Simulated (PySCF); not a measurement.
**Unknown compound**

An unknown has the formula C$_{5}$H$_{7}$FOSi. Its calculated NMR data are:

¹H NMR (500 MHz, computed): δ 7.91 (m, 1H), 7.35 (m, 1H), 6.59 (m, 1H), 6.05 (m, 1H), 4.32 (d, 3H).

¹³C{¹H} NMR (computed): δ 160.9 (C), 154.7 (CH), 145.2 (C), 138.3 (CH), 133.1 (CH2).

[PySCF 2.14.0 with density-fitted response routines: structure optimised with GFN2-xTB; NMR shieldings at PBE0/pcSseg-1/GIAO; fast rotation and ring inversion assumed for equivalent nuclei; relativity neglected; single conformer; in vacuum]

Shifts are taken against calculated references (same method and geometry level): ¹H, ¹³C vs TMS.

Choose the structure that fits.
A. C=CC(=O)[Si@@H](F)C=C
B. C#C[Si@@H](C)[C@H](F)C=O
C. C=C/C(=C\[SiH3])C(=O)F
D. FC1=C[SiH2]OC=CC1
E. FC1=C[C@@H](O[SiH3])C=C1
F. C#CC[SiH2]O/C=C/F

Answers

C. 

1. The formula gives 3 degrees of unsaturation (no ring in the answer).
2. 5 carbon signals for 5 carbons: no two carbons are equivalent.
3. Carbon types of the structure: 2 × C, 2 × CH, 1 × CH2, leaving 3 H on heteroatoms.
4. δC 160.9: carbonyl carbon.
5. δC 154.7: β carbon of a C=C–C=O unit; conjugation with the carbonyl draws π density from the β position.
6. δC 145.2: α carbon of a C=C–C=O unit; the olefinic region.
7. δC 138.3: alkene CH; an sp2 carbon of a C=C bond.
8. δC 133.1: terminal =CH2 carbon; an sp2 carbon of a C=C bond.

The others: FC1=C[SiH2]OC=CC1 has carbons computed at 184.2, 152.5, 105.3, 94.8, 31.7, with a different DEPT pattern; C=CC(=O)[Si@@H](F)C=C would give 7 signals for carbon-bound and other non-exchanging H, not 5; C#C[Si@@H](C)[C@H](F)C=O has carbons computed at 212.5, 106.2, 96.9, 85.8, -6.1, with a different DEPT pattern; FC1=C[C@@H](O[SiH3])C=C1 has carbons computed at 172.9, 145.2, 135.7, 119.8, 81.0, with a different DEPT pattern; C#CC[SiH2]O/C=C/F has carbons computed at 147.7, 141.6, 81.5, 73.8, 4.5, with a different DEPT pattern.

Splittings by ¹⁹F in the carbon and heteronuclear signals aren't shown, as no couplings were computed. Shifts are as computed. Against solution values, carbons near 30 ppm lie about +3 ppm off and those near 130 ppm about +5 ppm. Of 1211 compounds with measured shifts, 218 miss one by over three times the rms of a fit or turn the order of signals round; such compounds aren't used in these exercises. No couplings were computed; multiplicities are counted from neighbouring protons, with m where these are inequivalent, close in shift, in a saturated or five-membered ring or joined by F or P, and br s for small geminal =CH2 splittings.

Run times: 6 timed runs behind this (PBE0/pcSseg-1 NMR shielding; inputs of 15 atoms) took 26 s to 1.8 min of wall time each (median 48 s), on one thread of various Arm Neoverse and Intel Xeon processors (where recorded). Some hosts were shared with other jobs.
